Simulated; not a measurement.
Coupled-cluster diagnostics for [VS4]3- (VS4³⁻).

Geometry of the singlet (r2SCAN-D4/def2-SVPD):

```xyz
5

V     0.000    0.000    0.000
S     1.735   -0.892    1.013
S     0.684    1.553   -1.399
S    -1.339    0.899    1.495
S    -1.081   -1.560   -1.109
```

Correlated methods freeze 25 core orbitals; core or outer-core shells of V are correlated, in sets that lack core-valence functions. A multiply charged anion in the gas phase is held together partly by the finite basis.

Task: Estimate the CCSD(T) correlation energy, the shares of MP2 and (T), T1 and the reference's ⟨S²⟩ for: charge -3, singlet, own geometry in def2-SVPD; and the rough time on 4 threads of Intel Xeon on a shared host.

Result: 
```tsv
state	basis	correlation (eV)	MP2 share (%)	(T) share (%)	T1	⟨S²⟩ (pure)	wall time	remarks
charge -3, singlet, own geometry	def2-SVPD	-31.430	100.5	9.4	0.042	0.00 (0.00)	55 s	HOMO above zero, flagged by the program, restricted SCF unstable
```
Customary marks for T1 are 0.02 (closed shells), 0.045 (open shells) and about 0.05 (3d metals). T1 exceeds 0.02 in 1 of 1 rows and 0.045 in 0; the higher it lies, the less the single-reference result can be trusted.
